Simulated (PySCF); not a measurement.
Stepwise substitution at one centre (C OCH3-SiH3). Gas-phase values, no solvent. One relaxed conformer stands for each flexible species; it need not be the lowest. Strings in code marks are SMILES.

Computed with PySCF with B3LYP-D3(BJ)/def2-TZVP // PBE0-D4/def2-SVP. B3LYP has the VWN-RPA correlation part, as in Gaussian. Delta-SCF ions had no search for a lower state. Excitations are Tamm–Dancoff values on a coarser integration grid. The basis has no diffuse functions, so Rydberg states are missing or too high.

```tsv
species	T1 excitation (TDA) (eV)	HOMO (eV)	S1–T1 gap (TDA) (eV)	HOMO–LUMO gap (eV)	vertical ionisation energy (Delta-SCF) (eV)	S1 oscillator strength
0 of 4 OCH3 replaced by SiH3 (`O(C)C(OC)(OC)OC`)	7.80	[?]	[?]	8.83	[?]	[?]
1 of 4 OCH3 replaced by SiH3 (`COC([SiH3])(OC)OC`)	6.39	-7.08	0.53	7.69	9.08	[?]
2 of 4 OCH3 replaced by SiH3 (`C(OC)([SiH3])([SiH3])OC` (C–O–C–Si torsion -170°, Si–C–O–C torsion -51°))	5.92	[?]	0.49	7.30	9.02	0.111
3 of 4 OCH3 replaced by SiH3 (`COC([SiH3])([SiH3])[SiH3]` (C–O–C–Si torsion 64°))	5.42	-6.99	0.38	[?]	8.94	0.032
4 of 4 OCH3 replaced by SiH3 (`[SiH3]C([SiH3])([SiH3])[SiH3]`)	–	-8.62	–	8.15	10.37	0.035
```

Q: What belongs in the gaps?

A: 
- 0 of 4 OCH3 replaced by SiH3 (`O(C)C(OC)(OC)OC`), HOMO (eV): -7.72
- 0 of 4 OCH3 replaced by SiH3 (`O(C)C(OC)(OC)OC`), S1–T1 gap (TDA) (eV): 0.13
- 0 of 4 OCH3 replaced by SiH3 (`O(C)C(OC)(OC)OC`), vertical ionisation energy (Delta-SCF) (eV): 9.73
- 0 of 4 OCH3 replaced by SiH3 (`O(C)C(OC)(OC)OC`), S1 oscillator strength: 0.004
- 1 of 4 OCH3 replaced by SiH3 (`COC([SiH3])(OC)OC`), S1 oscillator strength: 0.069
- 2 of 4 OCH3 replaced by SiH3 (`C(OC)([SiH3])([SiH3])OC` (C–O–C–Si torsion -170°, Si–C–O–C torsion -51°)), HOMO (eV): -7.09
- 3 of 4 OCH3 replaced by SiH3 (`COC([SiH3])([SiH3])[SiH3]` (C–O–C–Si torsion 64°)), HOMO–LUMO gap (eV): 6.82
